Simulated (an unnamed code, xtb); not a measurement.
## Isomers of H3N3Si+ in order of energy

5 gas-phase structures of H3N3Si+, found in a search over its isomers (lower ones may exist). Each was relaxed with GFN2-xTB:

A. the doublet with the links of `N#[N+][SiH]N`
B. a doublet given by its coordinates
C. the doublet with the links of `N=[Si]N=[NH2+]`
D. the doublet with the links of `[N-]=[N+]=[Si][NH3+]`
E. a doublet given by its coordinates

E (Å):

```xyz
7

N    -3.4071   -0.3743    0.4602
N    -3.5477   -0.2240   -0.6723
N    -2.6257    2.4561    0.0300
Si   -3.0466    1.9002   -1.4927
H    -3.8697   -0.9094   -1.3726
H    -2.6516    1.9033    0.8829
H    -2.3099    3.4007    0.2198
```

Close contacts (Å): N1–N2 1.15, N2–Si4 2.33, N3–Si4 1.67, N2–H5 1.03, N3–H6 1.02, N3–H7 1.01.

B (Å):

```xyz
7

N     0.2032    0.7442    0.6949
N     0.4308   -0.8843   -0.5132
N     0.1251    0.3875   -0.5618
Si    0.5808   -0.9091    1.2721
H     0.3964   -1.4362   -1.3614
H    -0.0349    1.6923    0.9602
H     1.7242   -1.3236    2.0399
```

Close contacts (Å): N1–N3 1.31, N1–Si4 1.79, N2–N3 1.31, N2–Si4 1.79, N1–H6 1.01, N2–H5 1.01, Si4–H7 1.44.

Estimate their order in r2SCAN-D4/def2-SVP energy at these geometries, lowest first.

Calculated order at r2SCAN-D4/def2-SVP: D (0.000), A (0.567), E (1.305), B (1.752), C (2.770) eV.

Energies above the lowest of each column, in eV; the last columns are at PBE0-D3(BJ)/def2-SVP geometries and were run for some of them only (a dash: not run or not comparable):

```tsv
structure	GFN2-xTB	HF/STO-3G	r2SCAN-D4/def2-SVP	PBE0-D3(BJ)/def2-SVP	CCSD(T)/def2-SVP
D	0.824	0.000	0.000	0.000	0.000
A	0.090	1.503	0.567	0.316	0.193
E	1.476	1.393	1.305	–	–
B	0.507	1.809	1.752	–	–
C	0.000	4.835	2.770	–	–
```

CCSD(T)/def2-SVP puts D lowest of those it was run on; GFN2-xTB picks C. Some further structures that were screened fall inside this span and aren't listed. Flexible structures stand in one conformer each, not always the lowest. Frequencies (PBE0-D3(BJ)/def2-SVP) were run for A, D alone. Open shells are spin-unrestricted, some with notable spin contamination.

Over these structures GFN2-xTB departs from r2SCAN-D4/def2-SVP by 1.046 eV on average once a common shift is removed. The r2SCAN-D4/def2-SVP energy: about 8.1 s on a shared host (unnamed code).

Hardware for the timed runs behind this: one thread of AMD EPYC (Zen 3). The machines were shared, and the unnamed code was a development build.
